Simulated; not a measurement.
A set of 12 reactions (ligand exchange), with CCSD(T)/CBS values in kJ/mol:

| reaction | ΔE |
| --- | --- |
| `F[Si](F)(Cl)[NH][GeH2][Cl]` + H–F → `[F][GeH2][Cl]` + `N[Si](F)(F)Cl` | -31.1 |
| `CS[SiH](O)O` + `O[SiH2]F` → `O[SiH](O)O[SiH2]F` + CH₃SH | -68.9 |
| `FB[CH2][GeH3]` + CH₃OH → `C[O][GeH3]` + `CBF` | -21.4 |
| `[SiH3]SC1CO1` + `BO` → `BO[SiH3]` + `SC1CO1` | -22.0 |
| `[SiH3][O][InH][Br]` + `O[SiH](Cl)Cl` → `[SiH3]O[SiH](Cl)Cl` + `[OH][InH][Br]` | 4.5 |
| `BN(C=C)[SiH2][SiH3]` + `[NH2][AlH2]` → `[AlH2][NH][SiH2][SiH3]` + `BNC=C` | -18.1 |
| `[Cl][GeH2][I]` + `N[Si](F)(F)Cl` → `F[Si](F)(Cl)[NH][GeH2][Cl]` + HI | 58.0 |
| `[OH][Al]([F])[O][SiH3]` + CH₃NH₂ → `C[NH][Al]([OH])[F]` + `O[SiH3]` | 66.8 |
| `CBB(C)[SiH3]` + `N[SiH3]` → `CBN[SiH3]` + `CB[SiH3]` | -136.4 |
| `BC(F)Cl` + `OC[SiH](F)F` → `BOC[SiH](F)F` + `FCCl` | -140.8 |
| `[SiH3][O][GeH]` + `CS[Si]O` → `CS[Si]O[SiH3]` + `[OH][GeH]` | 0.0 |
| `[SiH3]N1CSC1` + `[NH2][AlH][SeH]` → `[SiH3][NH][AlH][SeH]` + `C1NCS1` | -10.7 |

Computed with an electronic-structure code on PBE0-D4/def2-TZVP structures; ΔE is electronic, products minus reactants. CCSD(T)/CBS is the MP2 limit (def2-TZVPP, def2-QZVPP) plus CCSD(T) − MP2 in def2-TZVPP, frozen cores. This one scheme is used for every species. Functionals use def2-TZVPP. B3LYP here is the variant with VWN-RPA as its local correlation; programs differ in this. Elements past krypton have def2 core potentials. For Br, Ge, I, In, Se outer-core shells are correlated without core-valence functions, which leaves a few kJ/mol of doubt a bond. Scalar relativity is left out up to krypton. One conformer a species, not always the lowest. Close contacts that the SMILES don't draw, and that count in the energies: Cl···B 2.15 Å in `BC(F)Cl`.

**Question.** Give the mean, mean absolute and largest difference (level minus CCSD(T)/CBS, kJ/mol) for: r2SCAN-D4, PBE0-D4, B3LYP-D4, ωB97M-V, PBE, r2SCAN, B3LYP, HF/def2-TZVPP, MP2/def2-TZVPP, CCSD/def2-TZVPP, HF/def2-QZVPP, MP2/def2-QZVPP, MP2/CBS(def2), CCSD/CBS(def2). (Best estimate.)

**Answer.** The program gave:
| level | mean | mean absolute | largest |
| --- | --- | --- | --- |
| r2SCAN-D4 | 0.6 | 5.7 | -16.7 |
| PBE0-D4 | 3.2 | 5.7 | 11.4 |
| B3LYP-D4 | -2.0 | 3.6 | -10.5 |
| ωB97M-V | -1.0 | 2.3 | -11.1 |
| PBE | 3.1 | 9.8 | -20.3 |
| r2SCAN | 0.3 | 6.2 | -19.8 |
| B3LYP | -4.0 | 7.1 | -27.6 |
| HF/def2-TZVPP | -10.3 | 15.0 | -29.3 |
| MP2/def2-TZVPP | -0.2 | 1.8 | -5.9 |
| CCSD/def2-TZVPP | -3.3 | 3.9 | -8.0 |
| HF/def2-QZVPP | -11.0 | 15.9 | -30.6 |
| MP2/def2-QZVPP | 0.7 | 1.7 | -4.4 |
| MP2/CBS(def2) | 1.7 | 2.4 | 6.1 |
| CCSD/CBS(def2) | -1.4 | 2.2 | -5.1 |

The largest T1 diagnostic in the set is 0.016, for `[OH][GeH]` (customary mark 0.02).

CCSD(T)/CBS is a level of theory with its own doubt, and the functionals carry their triple-zeta basis error, so these figures describe this set and don't rank the functionals.

Wall-clock times of runs on species here (2 to 16 atoms): PBE0-D4/def2-TZVPP single point (46 runs), 0.15 to 12 s each on 2 to 4 threads, plus one NVIDIA H100 GPU for 2 of the runs; B97M-V/def2-TZVPP single point (35 runs), 0.45 to 14 s each on 2 to 4 threads, plus one NVIDIA H100 GPU for one of the runs; PBE0-D4/def2-TZVP relaxation (45 runs), 0.76 s to 2 min each on 2 to 4 threads, plus one NVIDIA H100 GPU for 2 of the runs; PBE0-D4/def2-TZVP vibrational analysis (33 runs), 1.2 s to 2.7 min each on 2 to 4 threads, plus one NVIDIA H100 GPU for one of the runs. They ran on various AMD EPYC, Arm Neoverse and Intel Xeon processors (where recorded). Some hosts and some GPUs were shared with other jobs. The program was a development build.
